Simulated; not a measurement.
Computed with an electronic-structure code on PBE0-D4/def2-TZVP structures; ΔE is electronic, products minus reactants. CCSD(T)/CBS is the MP2 limit (def2-TZVPP, def2-QZVPP) plus CCSD(T) − MP2 in def2-TZVPP, frozen cores. This one scheme is used for every species. Each species was taken in one conformer, which may not be the lowest. Close contacts that the SMILES don't draw, and that count in the energies: H···Al 2.00 Å in `C[SiH]([AlH2])N[SiH3]`.

Reaction (formal exchange of groups at the Si–S bond): `C[SiH](S)N[SiH3]` + `[AlH3]` → `C[SiH]([AlH2])N[SiH3]` + H₂S

```csv
species,HF/def2-QZVPP energy (Eh)
`C[SiH](S)N[SiH3]`,-1073.16646
`[AlH3]`,-243.64927
`C[SiH]([AlH2])N[SiH3]`,-918.06342
H₂S,-398.71944
```

Question: Work out ΔE.

Answer: ΔE = (-918.06342) + (-398.71944) − (-1073.16646) − (-243.64927) = 0.03287 Eh = +86.3 kJ/mol. CCSD(T)/CBS gives +63.5 kJ/mol.

Largest T1 diagnostic among the species: 0.011.

From PBE to PBE0 (25 % exact exchange), in def2-TZVPP and without D4, ΔE moves by +6.0 kJ/mol. In def2-TZVPP, CCSD(T) changes the Hartree–Fock value by −24.7 kJ/mol (the triples alone add −2.5 kJ/mol) and MP2 changes it by −13.4 kJ/mol.

Wall-clock times of runs on species here: PBE0-D4/def2-TZVP relaxation (4 runs), 0.6 to 82 s each. They ran on 2 threads of AMD EPYC 7R13 (where recorded), plus one NVIDIA H100 GPU for 2 of the runs. Some shared hosts and GPUs; development build.
